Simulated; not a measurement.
`CBCC` + NH₃ → `CBN` + `CC`  (ligand exchange at a B–C bond)

Isolated molecules relaxed with PBE0-D4/def2-TZVP; ΔE leaves out vibrations. CBS: MP2 limit from def2 TZ/QZ plus the TZ coupled-cluster correction, frozen cores. This one scheme is used for every species. DFT in def2-TZVPP. B3LYP here is the variant with VWN-RPA as its local correlation; programs differ in this. HSE06 is defined as in plane-wave codes. One conformer a species, not always the lowest.

```csv
level,ΔE (kJ/mol),difference from CCSD(T)/CBS
LDA (SPW92),-146.5,-7.6
PBE-D4,-141.1,-2.2
revPBE-D4,-138.0,0.9
BLYP-D4,-144.7,-5.8
r2SCAN-D4,-142.1,-3.2
B97M-V,-139.1,-0.2
PBE0-D4,-140.5,-1.6
B3LYP-D4,-144.8,-5.9
r2SCANh-D4,-142.1,-3.2
r2SCAN0-D4,-142.0,-3.1
HSE06-D4,-140.8,-1.9
BHLYP-D4,-145.0,-6.1
CAM-B3LYP-D4,-146.8,-7.9
ωB97X-V,-140.1,-1.2
B2PLYP,-147.4,-8.5
PBE-QIDH,-142.5,-3.6
PBE,-144.3,-5.4
revPBE,-143.6,-4.7
BLYP,-150.6,-11.7
r2SCAN,-143.2,-4.3
PBE0,-143.4,-4.5
B3LYP,-149.6,-10.7
r2SCANh,-143.2,-4.3
r2SCAN0,-143.3,-4.4
BHLYP,-149.0,-10.1
CAM-B3LYP,-149.8,-10.9
LC-ωPBE,-143.5,-4.6
RPA@PBE/def2-TZVPP,-141.1,-2.2
HF/def2-SVP,-156.9,-18.0
CCSD/def2-SVP,-159.8,-20.9
CCSD(T)/def2-SVP,-160.7,-21.8
HF/def2-TZVPP,-147.4,-8.5
MP2/def2-TZVPP,-142.3,-3.4
SCS-MP2/def2-TZVPP,-143.6,-4.7
CCSD(T)/def2-TZVPP,-141.6,-2.7
HF/def2-QZVPP,-146.9,-8.0
SCS-MP2/def2-QZVPP,-142.0,-3.1
HF/CBS(def2),-146.9,-8.0
MP2/CBS(def2),-139.6,-0.7
CCSD/CBS(def2),-139.0,-0.1
CCSD(T)/CBS,-138.9,0
```

**Question.** What do rigid-rotor, harmonic-oscillator terms from PBE0-D4/def2-TZVP frequencies (298.15 K, 1 bar) make of the CCSD(T)/CBS value? (Best estimate.)

**Answer.** The calculation gave: ΔZPE = +9.6 kJ/mol, ΔH = -132.8 kJ/mol, ΔS = -16 J/(mol·K), ΔG = -128.1 kJ/mol.

Largest T1 diagnostic among the species: 0.011.

Leaving LDA and LC-ωPBE aside and taking each functional with its dispersion term where it has one, the values spread over 9.4 kJ/mol, from B2PLYP to revPBE-D4. The D4 term adds +4.8 kJ/mol with B3LYP and +2.9 kJ/mol with PBE0; it sums over pairs of atoms, weighted by their polarisabilities, and B3LYP, whose exchange is more repulsive, gets the larger term.

CCSD(T)/CBS has its own doubt, a few kJ/mol and more with outer-core shells, so smaller differences from it don't rank the levels.

Wall times of runs on species here (4 to 13 atoms): LC-wPBE/def2-TZVPP single point, 0.75 s; PBE0-D4/def2-TZVPP single point (4 runs), 0.46 to 3.1 s each; B3LYP-D4/def2-TZVPP single point (4 runs), 0.83 to 4.5 s each; r2SCAN-D4/def2-TZVPP single point (4 runs), 1.1 to 4.7 s each; PBE0-D4/def2-TZVP relaxation (4 runs), 2.4 to 35 s each; CCSD(T)/def2-QZVPP single point (2 runs), 10 s to 4.8 min each. They ran on 2 threads of AMD EPYC 7R13 (where recorded). Some hosts were shared, so the times are rough. The program was a development build.
